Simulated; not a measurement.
Values are calculated unless marked as measured or tabulated.
Species: Fm2+. Configuration: [Hg] 5f12.5 6p5.5 (fractional occupations, a model configuration).

Level of theory: Dirac Kohn-Sham, BLYP, spin-unpolarised, spherical densities, finite nucleus; open shells fill j = l - 1/2 first; Fermi nuclear charge, rms radius 5.89 fm (estimated from 0.836 A^(1/3) + 0.57 fm) (a radial shooting solver on a logarithmic mesh with Libxc functionals).

Energy parts (eV):
| part | energy |
|---|---|
| total | -949177.13 |
| kinetic | 1221603.97 |
| electron-nucleus | -2504096.70 |
| Hartree | 348611.20 |
| exchange-correlation | -15295.60 |

Orbitals (lengths in bohr, moments of r in powers of bohr; r(90%) holds 90 % of the orbital's charge):
| orbital | occ. | eigenvalue (eV) | r(90%) | <1/r> |
|---|---|---|---|---|
| 1s1/2 | 2 | -142161.2 | 0.0225 | 143.4 |
| 2s1/2 | 2 | -27441.30 | 0.0789 | 37.03 |
| 2p1/2 | 2 | -26582.56 | 0.0677 | 37.10 |
| 2p3/2 | 4 | -20734.99 | 0.0828 | 25.12 |
| 3s1/2 | 2 | -7114.062 | 0.192 | 13.32 |
| 3p1/2 | 2 | -6711.395 | 0.184 | 13.26 |
| 3p3/2 | 4 | -5334.916 | 0.212 | 10.07 |
| 3d3/2 | 4 | -4699.469 | 0.188 | 9.978 |
| 3d5/2 | 6 | -4434.948 | 0.196 | 9.397 |
| 4s1/2 | 2 | -1904.710 | 0.400 | 5.717 |
| 4p1/2 | 2 | -1716.515 | 0.400 | 5.614 |
| 4p3/2 | 4 | -1342.875 | 0.454 | 4.524 |
| 4d3/2 | 4 | -1045.224 | 0.456 | 4.351 |
| 4d5/2 | 6 | -978.8878 | 0.471 | 4.146 |
| 4f5/2 | 6 | -586.5699 | 0.464 | 3.908 |
| 4f7/2 | 8 | -568.1469 | 0.472 | 3.831 |
| 5s1/2 | 2 | -446.4373 | 0.800 | 2.596 |
| 5p1/2 | 2 | -368.4910 | 0.830 | 2.486 |
| 5p3/2 | 4 | -271.7115 | 0.947 | 2.066 |
| 5d3/2 | 4 | -157.5673 | 1.06 | 1.846 |
| 5d5/2 | 6 | -143.2899 | 1.10 | 1.762 |
| 5f5/2 | 6 | -19.5567 | 1.79 | 1.221 |
| 5f7/2 | 6.5 | -17.6291 | 1.89 | 1.177 |
| 6s1/2 | 2 | -73.4322 | 1.80 | 1.071 |
| 6p1/2 | 2 | -50.4374 | 2.03 | 0.9470 |
| 6p3/2 | 3.5 | -35.9174 | 2.46 | 0.7628 |

The highest occupied level is 5f7/2 at -17.629 eV. The density falls to 0.001 e/bohr^3 at r = 3.56 bohr. The electron density at the nucleus is 1.218e+07 e/bohr^3.

Time and hardware: the calculation behind this took 0.2 s of wall time on one thread (processor not recorded).
